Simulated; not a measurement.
```yaml
crystal:
  periodic: [false, false, false]
  atoms:
    - {symbol: C, position_ang: [-1.887354, -2.995516, 0.131378]}
    - {symbol: C, position_ang: [-0.537487, -2.799529, 0.299027]}
    - {symbol: C, position_ang: [-0.158606, -1.419424, 0.167834]}
    - {symbol: C, position_ang: [-1.273689, -0.584634, -0.104662]}
    - {symbol: S, position_ang: [-2.748871, -1.515805, -0.191482]}
    - {symbol: C, position_ang: [-1.145977, 0.823990, -0.275472]}
    - {symbol: C, position_ang: [-2.144318, 1.820026, -0.552358]}
    - {symbol: C, position_ang: [-1.616859, 3.085596, -0.646069]}
    - {symbol: S, position_ang: [0.108182, 3.117194, -0.402655]}
    - {symbol: C, position_ang: [0.152032, 1.387399, -0.164597]}
    - {symbol: C, position_ang: [1.304663, 0.595401, 0.107211]}
    - {symbol: C, position_ang: [2.681829, 0.979492, 0.253225]}
    - {symbol: C, position_ang: [3.504168, -0.090049, 0.514952]}
    - {symbol: S, position_ang: [2.640654, -1.601353, 0.594340]}
    - {symbol: C, position_ang: [1.121728, -0.802795, 0.268889]}
    - {symbol: H, position_ang: [-2.441643, -3.940676, 0.178889]}
    - {symbol: H, position_ang: [0.169690, -3.612751, 0.510119]}
    - {symbol: H, position_ang: [-3.213028, 1.599902, -0.676437]}
    - {symbol: H, position_ang: [-2.148378, 4.023449, -0.847909]}
    - {symbol: H, position_ang: [3.043357, 2.012796, 0.166192]}
    - {symbol: H, position_ang: [4.589919, -0.082733, 0.669585]}
basis:
  gaussian: {orbitals: 6-31G}
hamiltonian: {xc: {name: PBE}, dispersion: d3bjatm, pseudopotentials: {relativity: scalar}}
scf: {omitted_lower_state_checks: [starts]}
output: {forces: true}
```

```sh
$ dft run in.yaml --threads 4 --pin off --events-out ev --progress --plain --max-ram 6963MiB
```

Output, abridged:

```
Functional definition: PBE
2688 factors; their error is unknown
mean field evaluation 1: about -45074.1108 eV, gradient 8.8e1 eV
mean field evaluation 2: about -45033.9957 eV, gradient 1.4e2 eV
mean field evaluation 4: about -45093.5740 eV, gradient 2.4e1 eV
mean field evaluation 8: about -45095.1602 eV, gradient 1.5e-1 eV
mean field evaluation 16: about -45094.9396 eV, gradient 1.8e-3 eV
mean field -45094.93960399 eV, -1657.2084639987 hartree, gradient 2.7e-5 eV, S^2 0.000000; 0 other end points of the search recorded, 0 dependent functions left out
reference -45094.93964599 eV, -1657.2084655422 hartree; 63, 63 occupied and 96, 96 virtual orbitals, 2688 factors
Total energy: -45095.90203172 eV, -1657.2438325656 hartree
Relativity: scalar
Atom 0 at    -1.887354    -2.995516     0.131378 Å, force     0.678252    -1.591656     0.311656 eV/Å
Atom 1 at    -0.537487    -2.799529     0.299027 Å, force     0.109058    -0.392136     0.068379 eV/Å
Atom 2 at    -0.158606    -1.419424     0.167834 Å, force     0.257215     0.231339     0.006056 eV/Å
Atom 3 at    -1.273689    -0.584634    -0.104662 Å, force     1.150731     0.888278     0.045947 eV/Å
Atom 4 at    -2.748871    -1.515805    -0.191482 Å, force    -2.110644     0.545982    -0.376751 eV/Å
Atom 5 at    -1.145977     0.823990    -0.275472 Å, force     0.067408    -0.335332     0.054894 eV/Å
Atom 6 at    -2.144318     1.820026    -0.552358 Å, force    -0.395538     0.094868    -0.069384 eV/Å
Atom 7 at    -1.616859     3.085596    -0.646069 Å, force    -1.727118     0.181543    -0.272656 eV/Å
Atom 8 at     0.108182     3.117194    -0.402655 Å, force     1.561762     1.566612     0.014371 eV/Å
Atom 9 at     0.152032     1.387399    -0.164597 Å, force     0.174338    -1.427577     0.216279 eV/Å
Atom 10 at     1.304663     0.595401     0.107211 Å, force    -0.324640     0.103475    -0.060147 eV/Å
Atom 11 at     2.681829     0.979492     0.253225 Å, force     0.286395     0.297167     0.001007 eV/Å
Atom 12 at     3.504168    -0.090049     0.514952 Å, force     1.049210     1.410231    -0.038932 eV/Å
Atom 13 at     2.640654    -1.601353     0.594340 Å, force     0.548607    -2.112586     0.362348 eV/Å
Atom 14 at     1.121728    -0.802795     0.268889 Å, force    -1.325194     0.539495    -0.262990 eV/Å
Atom 15 at    -2.441643    -3.940676     0.178889 Å, force     0.168974     0.320028    -0.018860 eV/Å
Atom 16 at     0.169690    -3.612751     0.510119 Å, force    -0.177464     0.205911    -0.053361 eV/Å
Atom 17 at    -3.213028     1.599902    -0.676437 Å, force     0.269767     0.054639     0.031762 eV/Å
Atom 18 at    -2.148378     4.023449    -0.847909 Å, force     0.189715    -0.301309     0.067277 eV/Å
Atom 19 at     3.043357     2.012796     0.166192 Å, force    -0.092226    -0.260392     0.021661 eV/Å
Atom 20 at     4.589919    -0.082733     0.669585 Å, force    -0.358609    -0.018579    -0.048556 eV/Å
Dipole moment:    -0.000005    -0.000003     0.000062 e Å
Checks for a lower state left out: starts
```

Run time 6.5 s (4 threads of Arm Neoverse V1 on a shared host).
